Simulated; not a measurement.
The numbers below are computed, except where a source is named.
Pa IV, configuration [Rn] 5f2.

Code: a radial shooting solver on a logarithmic mesh with Libxc functionals. Model: Dirac Kohn-Sham, PBE, spin-unpolarised, spherical densities, finite nucleus; open shells fill j = l - 1/2 first; Fermi nuclear charge, rms radius 5.6995 fm.

Energy parts (eV):
part                       energy
total                  -742465.15
kinetic                 902838.23
electron-nucleus      -1908245.16
Hartree                 275685.09
exchange-correlation    -12743.31

Orbitals (lengths in bohr, moments of r in powers of bohr; r(90%) holds 90 % of the orbital's charge):
orbital  occ.  eigenvalue (eV)       <r^4>  r(90%)
1s1/2       2        -112651.0   2.080e-07  0.0257
2s1/2       2        -20970.95  0.00002838  0.0909
2p1/2       2        -20234.62  0.00001626  0.0788
2p3/2       4        -16609.64  0.00003017  0.0922
3s1/2       2        -5289.548    0.001010   0.221
3p1/2       2        -4950.489   0.0008572   0.213
3p3/2       4        -4117.781    0.001346   0.238
3d3/2       4        -3571.379   0.0008546   0.213
3d5/2       6        -3401.397   0.0009730   0.220
4s1/2       2        -1353.684     0.02065   0.467
4p1/2       2        -1200.590     0.02107   0.470
4p3/2       4        -984.7551     0.03182   0.521
4d3/2       4        -738.3278     0.03370   0.531
4d5/2       6        -698.4987     0.03781   0.546
4f5/2       6        -374.9832     0.04148   0.559
4f7/2       8        -364.7168     0.04388   0.567
5s1/2       2        -314.8045      0.3823   0.965
5p1/2       2        -255.8514      0.4631    1.01
5p3/2       4        -205.6673      0.7064    1.13
5d3/2       4        -119.0716       1.238    1.30
5d5/2       6        -111.6713       1.407    1.34
6s1/2       2         -67.3877       9.133    2.14
6p1/2       2         -50.3953       14.43    2.40
6p3/2       4         -41.9755       23.11    2.70
5f5/2       2         -24.3975       14.21    2.38
5f7/2       0         -23.6486       15.69    2.44

The highest occupied level is 5f5/2 at -24.398 eV. The electron density at the nucleus is 5.723e+06 e/bohr^3.

The calculation behind this took 0.18 s (wall time) on one thread (processor not recorded).
